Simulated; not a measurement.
The numbers below are computed, except where a source is named.
Np68+, configuration [Ar] 3d7. Code: a radial shooting solver on a logarithmic mesh with Libxc functionals. Model: Dirac Kohn-Sham, relativistic LDA (MacDonald-Vosko exchange, VWN5 correlation), spin-unpolarised, spherical densities, finite nucleus; open shells fill j = l - 1/2 first; Fermi nuclear charge, rms radius 5.7436 fm.

Normalised radial functions P(r) = r R(r) (large component), r in bohr:

r	2p1/2	2p3/2	3d5/2
0.0006681	0.1404	0.0107	0.0000
0.0008291	0.1703	0.0159	0.0000
0.001029	0.2071	0.0236	0.0001
0.001277	0.2527	0.0351	0.0001
0.001585	0.3099	0.0519	0.0002
0.001967	0.3818	0.0766	0.0005
0.002442	0.4730	0.1126	0.0008
0.00303	0.5889	0.1646	0.0016
0.003761	0.7364	0.2391	0.0029
0.004668	0.9235	0.3445	0.0052
0.005793	1.1593	0.4915	0.0095
0.00719	1.4527	0.6928	0.0171
0.008923	1.8106	0.9620	0.0306
0.01107	2.2342	1.3112	0.0539
0.01374	2.7143	1.7464	0.0937
0.01706	3.2247	2.2608	0.1598
0.02117	3.7161	2.8258	0.2666
0.02628	4.1137	3.3827	0.4325
0.03261	4.3237	3.8395	0.6783
0.04047	4.2546	4.0819	1.0207
0.05023	3.8538	4.0042	1.4600
0.06234	3.1475	3.5578	1.9635
0.07737	2.2602	2.7990	2.4492
0.09603	1.3838	1.8962	2.7874
0.1192	0.6956	1.0688	2.8375
0.1479	0.2742	0.4806	2.5209
0.1836	0.0800	0.1636	1.8955
0.2278	0.0161	0.0395	1.1597
0.2828	0.0020	0.0062	0.5492
0.3509	0.0001	0.0006	0.1891
0.4356	0.0000	0.0000	0.0438

2p1/2: eigenvalue -26186 eV, 0 radial nodes, <r> = 0.0450 bohr, 90 % of the charge inside 0.0762 bohr. 2p3/2: eigenvalue -22177 eV, 0 radial nodes, <r> = 0.0552 bohr, 90 % of the charge inside 0.0896 bohr. 3d5/2: eigenvalue -8036.8 eV, 0 radial nodes, <r> = 0.132 bohr, 90 % of the charge inside 0.201 bohr.

Cost: the calculation behind this took 0.06 s (wall time) on one thread (processor not recorded).
